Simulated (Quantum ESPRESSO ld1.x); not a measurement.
Input file for ld1.x (Quantum ESPRESSO 7.5):

```
 &input
    atom='Am',
    iswitch=1,
    rel=1,
    lsd=1,
    dft='PW',
    config='[Rn] 5f7 6d1 7s1',
    prefix='ld1',
    max_out_wfc=37,
    file_charge='ld1.rho',
 /
```

Command: `OMP_NUM_THREADS=1 ld1.x < ld1.in > ld1.out`

It prints (banner and zero overlaps left out):

```
     Program LD1 v.7.5 starts

     --------------------------- All-electron run ----------------------------

     scalar relativistic calculation

     atomic number is 95.00
     dft =PW   lsd =1 sic =0 latt =0  beta=0.20 tr2=1.0E-14
     Exchange-correlation= PW
                           (   1   4   0   0   0   0   0)
     mesh =2145 r(mesh) =  99.29777 a.u. xmin = -8.00 dx = 0.00800
     1 Ry =  13.60569312 eV, c = 137.03599908

     n l     nl                  e(Ry)          e(Ha)          e(eV)
     1 0     1S 1( 1.00)     -9229.0474     -4614.5237   -125567.5868
     2 0     2S 1( 1.00)     -1746.9523      -873.4762    -23768.4974
     2 1     2P 1( 3.00)     -1433.3988      -716.6994    -19502.3846
     3 0     3S 1( 1.00)      -445.4749      -222.7374     -6060.9945
     3 1     3P 1( 3.00)      -359.1946      -179.5973     -4887.0921
     4 0     4S 1( 1.00)      -115.4434       -57.7217     -1570.6880
     4 1     4P 1( 3.00)       -87.3158       -43.6579     -1187.9914
     3 2     3D 1( 5.00)      -288.3153      -144.1577     -3922.7302
     5 0     5S 1( 1.00)       -25.9479       -12.9740      -353.0395
     5 1     5P 1( 3.00)       -17.1049        -8.5524      -232.7234
     4 2     4D 1( 5.00)       -60.4078       -30.2039      -821.8898
     6 0     6S 1( 1.00)        -3.7803        -1.8901       -51.4330
     5 2     5D 1( 5.00)        -8.1907        -4.0953      -111.4396
     4 3     4F 1( 7.00)       -32.3359       -16.1680      -439.9528
     6 1     6P 1( 3.00)        -1.7071        -0.8535       -23.2257
     5 3     5F 1( 7.00)        -0.2253        -0.1127        -3.0654
     6 2     6D 1( 1.00)        -0.1089        -0.0544        -1.4815
     7 0     7S 1( 1.00)        -0.3114        -0.1557        -4.2369
     1 0     1S 2( 1.00)     -9229.0471     -4614.5236   -125567.5829
     2 0     2S 2( 1.00)     -1746.9487      -873.4743    -23768.4478
     2 1     2P 2( 3.00)     -1433.3955      -716.6978    -19502.3394
     3 0     3S 2( 1.00)      -445.4237      -222.7118     -6060.2980
     3 1     3P 2( 3.00)      -359.1415      -179.5708     -4886.3692
     4 0     4S 2( 1.00)      -115.4047       -57.7023     -1570.1609
     4 1     4P 2( 3.00)       -87.2798       -43.6399     -1187.5026
     3 2     3D 2( 5.00)      -288.2722      -144.1361     -3922.1426
     5 0     5S 2( 1.00)       -25.7757       -12.8879      -350.6967
     5 1     5P 2( 3.00)       -16.8877        -8.4438      -229.7682
     4 2     4D 2( 5.00)       -60.3683       -30.1842      -821.3530
     6 0     6S 2( 1.00)        -3.5172        -1.7586       -47.8538
     5 2     5D 2( 5.00)        -7.9319        -3.9660      -107.9197
     4 3     4F 2( 7.00)       -32.2811       -16.1405      -439.2064
     6 1     6P 2( 3.00)        -1.4945        -0.7472       -20.3331
     5 3     5F 2( 0.00)         0.0012         0.0006         0.0166
     6 2     6D 2( 0.00)        -0.0062        -0.0031        -0.0844
     7 0     7S 2( 0.00)        -0.2106        -0.1053        -2.8659

     final scf error:  9.8E-15 reached in  37 iterations

     Etot =  -60751.275973 Ry,  -30375.637987 Ha, -826563.217725 eV
     Total magnetization:    9.00 Bohr mag.

     Ekin =   72582.808792 Ry,   36291.404396 Ha,  987539.422434 eV
     Encl = -154887.020520 Ry,  -77443.510260 Ha,-2107345.269931 eV
     Eh   =   22525.031689 Ry,   11262.515845 Ha,  306468.668752 eV
     Exc  =    -972.095935 Ry,    -486.047968 Ha,  -13226.038980 eV
```

Run on one thread of a shared host, so times are rough (Intel(R) Xeon(R) Processor @ 2.60GHz): 1.4 s of CPU time, 2.5 s wall, 37 iterations on 2145 mesh points.
